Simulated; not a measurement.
# Abstraction of Cl: C2H2ClF + Ga(CH3)Cl → C2H2F + Ga(CH3)Cl2

Species: C2H2ClF (fluorochloroethylene) `C=C(F)Cl`, singlet; Ga(CH3)Cl, doublet; C2H2F `C=[C]F`, doublet; Ga(CH3)Cl2, singlet. A radical takes Cl: the energy is the difference in strength between the C–Cl bond broken and the Ga–Cl bond made.

Shapes, held fixed at every level: PBE0-D4/def2-TZVP. Programs: an electronic-structure code. Electronic energies: no zero-point or thermal term.

Problem. Estimate ΔE of this reaction.

Solution. B2PLYP/def2-TZVPP gives ΔE = -33.8 kJ/mol; the levels span -96.7 to -1.4. The median of the levels is -37.8. No measured value is set beside it here. Spin contamination: C2H2F (⟨S²⟩ up to 0.93). Open shells run unrestricted. Relativity is left out for Ga. Outer-core shells of Ga are correlated, in sets that cover them unevenly.

```
                level                    kind  ΔE (kJ/mol)
          HF/def2-SVP            Hartree–Fock        -96.7
     SPW92/def2-TZVPP                     LDA         -1.4
  B3LYP-D4/def2-TZVPP           global hybrid        -29.2
  BHLYP-D4/def2-TZVPP           global hybrid        -45.6
r2SCAN0-D4/def2-TZVPP           global hybrid        -45.1
   wB97X-V/def2-TZVPP  range-separated hybrid        -37.8
    B2PLYP/def2-TZVPP           double hybrid        -33.8
```

Time and hardware: 31 timed runs behind this (inputs of 5 to 7 atoms) took 0.7 to 78 s of wall time each (median 4.1 s), on 2 to 4 threads of Arm Neoverse V1 (where recorded). Some hosts were shared, so the times are rough. The program was a development build.
